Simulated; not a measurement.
The numbers below are computed, except where a source is named.
Species: the iron ion Fe+. Configuration: [Ar] 3d6 4s1. Level of theory: non-relativistic Kohn-Sham, PBEsol, spin-polarised, spherical densities, point nucleus; open shells are filled with parallel spins first (a radial shooting solver on a logarithmic mesh with Libxc functionals).

Radial electron density D(r) = 4 pi r^2 rho(r):

```
   r/bohr * D(r) (the largest magnitude, 34.7, reaches the edge; | marks zero)
 0.006477 |      *
 0.007421 |        *
 0.008502 |          *
  0.00974 |             *
  0.01116 |                *
  0.01268 |                   *
  0.01453 |                       *
  0.01665 |                           *
  0.01907 |                               *
  0.02185 |                                   *
  0.02483 |                                       *
  0.02845 |                                           *
   0.0326 |                                              *
  0.03735 |                                                *
  0.04279 |                                                *
  0.04863 |                                               *
  0.05572 |                                             *
  0.06383 |                                          *
  0.07313 |                                        *
  0.08378 |                                      *
  0.09523 |                                      *
   0.1091 |                                        *
    0.125 |                                           *
   0.1432 |                                                *
   0.1641 |                                                    *
    0.188 |                                                      *
   0.2136 |                                                    *
   0.2448 |                                               *
   0.2804 |                                       *
   0.3213 |                              *
   0.3681 |                       *
   0.4183 |                    *
   0.4793 |                    *
   0.5491 |                      *
   0.6291 |                         *
   0.7207 |                         *
   0.8191 |                        *
   0.9385 |                    *
    1.075 |               *
    1.232 |          *
    1.411 |      *
    1.604 |    *
    1.838 |  *
    2.105 | *
    2.412 | *
    2.763 |*
    3.166 |*
    3.598 *
    4.123 *
    4.723 *
    5.411 *
      6.2 *
    7.046 *
    8.073 *
```

D(r) has 3 maxima, at r = 0.0414, 0.188, 0.698 bohr, and minima at 0.0900, 0.446 bohr, inside which lie 2.12, 10.70 electrons.

The run behind this took 0.15 s of wall time on one thread (processor not recorded).
